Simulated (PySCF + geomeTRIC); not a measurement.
A geometry relaxed with PBE0-D4/def2-TZVP (PySCF + geomeTRIC), charge 0, multiplicity 1:

```xyz
11

H     -0.7543    -1.3989    -0.8397
N      1.4640    -0.0212    -0.4489
H      2.0622    -0.7908    -0.1750
H     -0.8260     1.0630    -1.1918
C     -0.9060     0.7069    -0.1726
C     -0.8628    -0.7769     0.0395
H      0.4755     0.2244     1.4711
H     -1.5306     1.3043     0.4795
C      0.3164     0.0672     0.4039
H      2.0151     0.8270    -0.4062
H     -1.4576    -1.2023     0.8380
```

**Question.** Write the SMILES of this molecule.

**Answer.** `NC1CC1`
